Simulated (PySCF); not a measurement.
# Structure from NMR data

An unknown has the formula C7H4FN. Its calculated NMR data are:

¹H NMR (400 MHz, computed): δ 7.49 (d, 1H), 5.36 (m, 1H), 4.23 (m, 1H), 3.73 (m, 1H).

¹³C{¹H} NMR (computed): δ 177.8 (C), 170.9 (CH), 135.7 (C), 118.7 (C), 116.6 (CH), 59.3 (CH), 39.4 (CH).

No solvent model, one conformer, no relativistic terms. GIAO PBE0/pcSseg-1 shieldings; geometry from GFN2-xTB; PySCF 2.14.0 with density-fitted response routines.

Shifts are taken against calculated references (same method and geometry level): ¹H, ¹³C against TMS.

Problem. Which candidate is it?
A. N#CC1=C[C@@H]2C=C(F)[C@H]12
B. N#Cc1ccccc1F
C. N#C/C=C1/C=CC=C1F
D. C=C/C(F)=C\C#CC#N

Solution. A. 

- Rings plus π bonds: 6 (2 rings in the answer).
- 7 carbon signals for 7 carbons: no two carbons are equivalent.
- Carbon types of the structure: 3 × C, 4 × CH, which accounts for all hydrogens.
- δC 177.8, 135.7: fully substituted alkene carbon.
- δC 170.9, 116.6: alkene CH.
- δC 118.7: nitrile carbon; this is the usual window of a C≡N carbon, which has no attached hydrogen.
- δC 59.3, 39.4: allylic sp3 CH.
- δH 7.49, 5.36: hydrogen on an alkene CH; olefinic region.

The others: C=C/C(F)=C\C#CC#N has carbons computed at 187.0, 133.5, 133.2, 111.5, 94.0, 83.7, 79.6, with a different DEPT pattern; N#C/C=C1/C=CC=C1F has carbons computed at 167.8, 160.3, 142.7, 120.6, 120.1, 118.2, 110.9; N#Cc1ccccc1F has carbons computed at 175.0, 142.0, 139.8, 129.6, 122.8, 119.5, 106.7.

Splittings by ¹⁹F in the carbon and heteronuclear signals aren't shown, as no couplings were computed. Shifts are as computed. Against solution values, carbons near 30 ppm lie about +3 ppm off and those near 130 ppm about +5 ppm. Of 1211 compounds with measured shifts, 218 miss one by over three times the rms of a fit or turn the order of signals round; such compounds aren't used in these exercises. No couplings were computed; multiplicities are counted from neighbouring protons, with m where these are inequivalent, close in shift, in a saturated or five-membered ring or joined by F or P, and br s for small geminal =CH2 splittings.

Timing: 4 timed runs behind this (PBE0/pcSseg-1 NMR shielding; inputs of 13 atoms) needed 29 to 69 s of wall time each, on one thread of various Arm Neoverse and Intel Xeon processors (where recorded). Some hosts were shared, so the times are rough.
